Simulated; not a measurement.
Reactions of CH$_{6}$AlBFN (`CB(F)[NH][AlH2]`).

Calculated with an electronic-structure code (gas phase, PBE0-D4/def2-TZVP geometries, no zero-point term in ΔE). CCSD(T)/CBS adds triple-zeta CCSD(T) − MP2 to the extrapolated MP2 energy (def2 sets, frozen cores). This one scheme is used for every species. Double bonds are as drawn, so ΔE can hold a change between cis and trans. For Se outer-core shells are correlated without core-valence functions, which leaves a few kJ/mol of doubt a bond. Scalar relativity is left out up to krypton. One conformer a species, not always the lowest. Close contacts that the SMILES don't draw, and that count in the energies: Al···F 2.01 Å in `CB(F)[NH][AlH2]`; H···Al 1.95 Å in `CB[NH][AlH2]`.

Q: Order these by ΔE at CCSD(T)/CBS, lowest first. (Estimate.)
A. `CB(F)[NH][AlH2]` + `C=CCC(C)C` → `C=CCB(C)F` + `CC(C)[NH][AlH2]`
B. `CB(F)[NH][AlH2]` + `FC1OC1(F)F` → `CB[NH][AlH2]` + `FC1(F)OC1(F)F`
C. `CB(F)[NH][AlH2]` + `C[BH][AlH2]` → `C[BH][AlH][AlH2]` + `CB(N)F`
D. `CB(F)[NH][AlH2]` + `CB[SiH2][AlH2]` → `CB(F)[SiH2][AlH2]` + `CB[NH][AlH2]`
E. `CB(F)[NH][AlH2]` + BH₃ → `[BH2][AlH2]` + `CB(N)F`
F. `CB(F)[NH][AlH2]` + `F/C=C\S` → `F/C=C/[S][AlH2]` + `CB(N)F`
G. `CB(F)[NH][AlH2]` + H₂Se → `CB(F)[SeH]` + `[NH2][AlH2]`
H. `CB(F)[NH][AlH2]` + CH₃OH → `COB(C)F` + `[NH2][AlH2]`

A: H (-5.4 kcal/mol), F (-2.4 kcal/mol), D (+3.0 kcal/mol), G (+12.2 kcal/mol), C (+21.0 kcal/mol), E (+29.3 kcal/mol), A (+34.3 kcal/mol), B (+51.9 kcal/mol).

Largest T1 diagnostic: 0.014, for `CB[SiH2][AlH2]`.

Wall-clock times of runs on species here (3 to 18 atoms): PBE0-D4/def2-TZVP relaxation (21 runs), 2 s to 2 min each on 2 to 4 threads, plus one NVIDIA H100 GPU for one of the runs; PBE0-D4/def2-TZVP vibrational analysis (18 runs), 3.5 s to 5.3 min each on 2 to 4 threads. They ran on various AMD EPYC, Arm Neoverse and Intel Xeon processors (where recorded). Some hosts and some GPUs were shared with other jobs. The program was a development build.
